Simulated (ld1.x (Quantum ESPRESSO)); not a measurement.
**Sr (Z = 38) PAW: all-electron and pseudo phase curves**

Sr, PAW, made with ld1.x (Quantum ESPRESSO) 7.5 (LDA (PZ), scalar-relativistic). Core [Ar] 3d10, reference 4s2 4p6 4d0 5s2 5p0. Waves: 4s (bound): rcut 1.95, rcutus 2.40 bohr; 5s (bound): rcut 1.95, rcutus 2.40 bohr; 4p (bound): rcut 2.65, rcutus 3.35 bohr; 5p (bound, empty): rcut 2.65, rcutus 3.35 bohr; 4d (bound, empty): rcut 2.20, rcutus 3.05 bohr; 4d channel at 4.05 Ry: rcut 2.20, rcutus 3.05 bohr. Local part: all-electron potential smoothed inside 2.00 bohr (lloc = -1). Core correction: Bessel-smoothed model core inside 1.65 bohr. Augmentation charge: BESSEL, radius 1.40 bohr.

The phase is arctan(r·u′/u) with u = r·R(r), unwrapped; energies in Ry, scanned from -5 to 5 Ry. A pole is an energy at which the radial function vanishes at the test radius. The pseudo phase is shifted by a multiple of π to meet the all-electron one at the reference energy, and phase errors are pseudo minus all-electron; the curves can meet again beyond the range given. Levels narrower than the energy grid can be missing from the lists of poles.

```
channel  radius (bohr)  reference energy (Ry)  poles, all-electron       poles, pseudo  unbroken range about the reference energy with phases within 0.05 rad  phase error 1 Ry above the reference energy (rad)
      s           3.65                  -0.27          -3.00, 0.96         -3.00, 0.96                                                              below 2.7                                             +0.001
      p           3.65                  -0.10          -1.65, 1.70  -1.64, -0.76, 1.11                                                            -0.5 to 0.1                                             -0.143
      d           3.65                  -0.10           0.26, 3.20          0.25, 3.19                                                              below 1.3                                             -0.008
```

The ghost test of this file was not conclusive. Its overlap operator is not positive definite in a basis up to 400 Ry (lowest eigenvalue p -1.49), so the file is unfit for use: the generalised eigenproblem breaks down once the basis is large enough, and its test numbers describe a broken file.

Phases in the p channel:

```json
{"E (Ry)": "-5.00", "all-electron": "1.442", "pseudo": "4.586"}
{"E (Ry)": "-4.48", "all-electron": "1.434", "pseudo": "4.579"}
{"E (Ry)": "-3.96", "all-electron": "1.424", "pseudo": "4.570"}
{"E (Ry)": "-3.44", "all-electron": "1.411", "pseudo": "4.559"}
{"E (Ry)": "-2.92", "all-electron": "1.394", "pseudo": "4.544"}
{"E (Ry)": "-2.40", "all-electron": "1.367", "pseudo": "4.522"}
{"E (Ry)": "-1.88", "all-electron": "1.281", "pseudo": "4.450"}
{"E (Ry)": "-1.36", "all-electron": "-1.782", "pseudo": "1.395"}
{"E (Ry)": "-0.84", "all-electron": "-1.881", "pseudo": "-1.503"}
{"E (Ry)": "-0.32", "all-electron": "-2.080", "pseudo": "-2.099"}
{"E (Ry)": "0.20", "all-electron": "-3.085", "pseudo": "-3.236"}
{"E (Ry)": "0.72", "all-electron": "-4.374", "pseudo": "-4.540"}
{"E (Ry)": "1.24", "all-electron": "-4.620", "pseudo": "-4.746"}
{"E (Ry)": "1.76", "all-electron": "-4.721", "pseudo": "-4.851"}
{"E (Ry)": "2.28", "all-electron": "-4.796", "pseudo": "-4.962"}
{"E (Ry)": "2.80", "all-electron": "-4.885", "pseudo": "-5.156"}
{"E (Ry)": "3.32", "all-electron": "-5.076", "pseudo": "-5.745"}
{"E (Ry)": "3.84", "all-electron": "-6.219", "pseudo": "-6.998"}
{"E (Ry)": "4.36", "all-electron": "-7.497", "pseudo": "-7.464"}
{"E (Ry)": "4.88", "all-electron": "-7.697", "pseudo": "-7.620"}
```

Timing: the run behind this took 1.1 s (wall time) on one thread (processor not recorded).
